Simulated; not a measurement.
Consider the cleavage of the Al–Si bond: `NCO[SiH2][AlH2]` + `NBO` → `OB[NH][AlH2]` + `NCO[SiH3]`.

Calculated with an electronic-structure code (gas phase, PBE0-D4/def2-TZVP geometries, no zero-point term in ΔE). CCSD(T)/CBS is the MP2 limit (def2-TZVPP, def2-QZVPP) plus CCSD(T) − MP2 in def2-TZVPP, frozen cores. This one scheme is used for every species. DFT in def2-TZVPP. B3LYP here is the variant with VWN-RPA as its local correlation; programs differ in this. HSE06 is defined as in plane-wave codes. One conformer a species, not always the lowest.

| level | ΔE (kJ/mol) | difference from CCSD(T)/CBS |
| --- | --- | --- |
| LDA (SPW92) | -80.8 | 17.5 |
| PBE-D4 | -76.9 | 21.4 |
| revPBE-D4 | -79.0 | 19.3 |
| BLYP-D4 | -93.4 | 4.9 |
| B97M-V | -95.8 | 2.5 |
| B3LYP-D4 | -95.3 | 3.0 |
| r2SCANh-D4 | -94.1 | 4.2 |
| r2SCAN0-D4 | -94.6 | 3.7 |
| HSE06-D4 | -81.0 | 17.3 |
| BHLYP-D4 | -100.6 | -2.3 |
| CAM-B3LYP-D4 | -99.8 | -1.5 |
| ωB97X-V | -94.2 | 4.1 |
| ωB97M-V | -101.3 | -3.0 |
| B2PLYP | -101.4 | -3.1 |
| PBE-QIDH | -94.3 | 4.0 |
| PBE | -76.8 | 21.5 |
| revPBE | -74.7 | 23.6 |
| r2SCAN | -94.1 | 4.2 |
| PBE0 | -81.4 | 16.9 |
| B3LYP | -94.9 | 3.4 |
| r2SCANh | -94.4 | 3.9 |
| r2SCAN0 | -94.9 | 3.4 |
| HSE06 | -81.3 | 17.0 |
| BHLYP | -101.6 | -3.3 |
| CAM-B3LYP | -100.2 | -1.9 |
| LC-ωPBE | -88.2 | 10.1 |
| RPA@PBE/def2-TZVPP | -99.2 | -0.9 |
| HF/def2-SVP | -105.1 | -6.8 |
| MP2/def2-SVP | -109.2 | -10.9 |
| CCSD(T)/def2-SVP | -101.0 | -2.7 |
| HF/def2-TZVPP | -106.6 | -8.3 |
| MP2/def2-TZVPP | -109.0 | -10.7 |
| SCS-MP2/def2-TZVPP | -108.9 | -10.6 |
| CCSD/def2-TZVPP | -99.7 | -1.4 |
| CCSD(T)/def2-TZVPP | -99.5 | -1.2 |
| HF/def2-QZVPP | -107.8 | -9.5 |
| MP2/def2-QZVPP | -108.8 | -10.5 |
| SCS-MP2/def2-QZVPP | -108.6 | -10.3 |
| MP2/CBS(def2) | -107.9 | -9.6 |
| CCSD/CBS(def2) | -98.6 | -0.3 |
| CCSD(T)/CBS | -98.3 | 0 |

Largest T1 diagnostic among the species: 0.012.

Leaving LDA and LC-ωPBE aside and taking each functional with its dispersion term where it has one, the values spread over 24.5 kJ/mol, from B2PLYP to PBE-D4. LDA lies −4.1 kJ/mol from PBE without D4. From BLYP to BHLYP (50 % exact exchange), in def2-TZVPP and without D4, ΔE moves by −9.7 kJ/mol.

CCSD(T)/CBS has its own doubt, a few kJ/mol and more with outer-core shells, so smaller differences from it don't rank the levels.

Wall-clock times of runs on species here (7 to 13 atoms): revPBE-D4/def2-TZVPP single point (4 runs), 1.8 to 2.4 s each on 2 to 4 threads; BHLYP-D4/def2-TZVPP single point (4 runs), 1.9 to 3.4 s each on 2 to 4 threads; CCSD(T)/def2-SVP single point (4 runs), 1.8 to 4.2 s each on 2 to 4 threads; CCSD(T)/def2-QZVPP single point, 6.5 s on one NVIDIA H100 GPU, with 2 threads; wB97M-V/def2-TZVPP single point (4 runs), 5 to 15 s each on 2 to 4 threads; PBE0-D4/def2-TZVP vibrational analysis (4 runs), 62 s to 2.6 min each on 2 to 4 threads. They ran on Arm Neoverse V2 or Intel Xeon Platinum 8488C (where recorded). Some hosts and some GPUs were shared with other jobs. The program was a development build.
